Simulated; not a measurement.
The numbers below are computed, except where a source is named.
Isoelectronic series with 3 electrons, all held in the configuration [He] 2s1, which need not be the ground one along the series. Code: a radial shooting solver on a logarithmic mesh with Libxc functionals. Model: Dirac Kohn-Sham, LDA (Slater exchange, Perdew-Wang correlation), spin-unpolarised, spherical densities, point nucleus. Total energies (hartree) and orbital eigenvalues (hartree):

ion	E (hartree)	2s1/2	1s1/2
Pm58+	-4349.6975	-466.0626	-1891.364
Dy63+	-5151.3417	-555.1342	-2242.581
Lu68+	-6037.0868	-654.1467	-2630.608
Os73+	-7013.4201	-763.9778	-3058.199
Tl78+	-8088.2738	-885.7054	-3528.718
Rn83+	-9271.4704	-1020.669	-4046.325
Pa88+	-10575.3670	-1170.561	-4616.248
Cm93+	-12015.8259	-1337.565	-5245.185
Md98+	-13613.7326	-1524.565	-5941.941
Sg103+	-15397.4999	-1735.504	-6718.469
Rg108+	-17407.4767	-1976.011	-7591.706
Lv113+	-19704.4106	-2254.593	-8587.074

Run times: 12 timed runs behind this needed 0.02 to 0.03 s of wall time each (median 0.03 s), on one thread (processor not recorded).
